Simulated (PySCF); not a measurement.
Input for PySCF:
```python
from pyscf import gto, scf, dft

mol = gto.Mole()
mol.atom = '''
    C    -2.085393   -0.430024    0.057358
    Si   -0.225654   -0.046532    0.006206
    Cl    0.680406   -1.195024   -1.390628
    Cl    0.067757    1.900728   -0.455550
    Cl    0.609762   -0.425689    1.808829
    H    -2.266306   -1.469266    0.317442
    H    -2.594686    0.186602    0.792742
    H    -2.552211   -0.245996   -0.906287
'''
mol.basis = '6-31g'
mol.charge = 0
mol.spin = 4
mol.verbose = 4
mol.build()

mf = dft.ROKS(mol)
mf.xc = 'pbe0'
mf.kernel()
mf.analyze()
```

Question: What does this run give for the dipole moment, number of basis functions and nuclear repulsion energy?

Answer: 
The dipole moment is 2.58 D and the number of basis functions comes out as 67. The nuclear repulsion energy is 440.8053 Eh.

The input sets a quintet, with four unpaired electrons. That is an excited state of methyltrichlorosilane, whose ground state is a closed-shell singlet, so the dipole moment isn't that of the ground state. The SCF solution isn't shown to be the lowest quintet either.

Question: Roughly what does it cost on one core?

Answer: about 50 core-seconds (a rough figure).
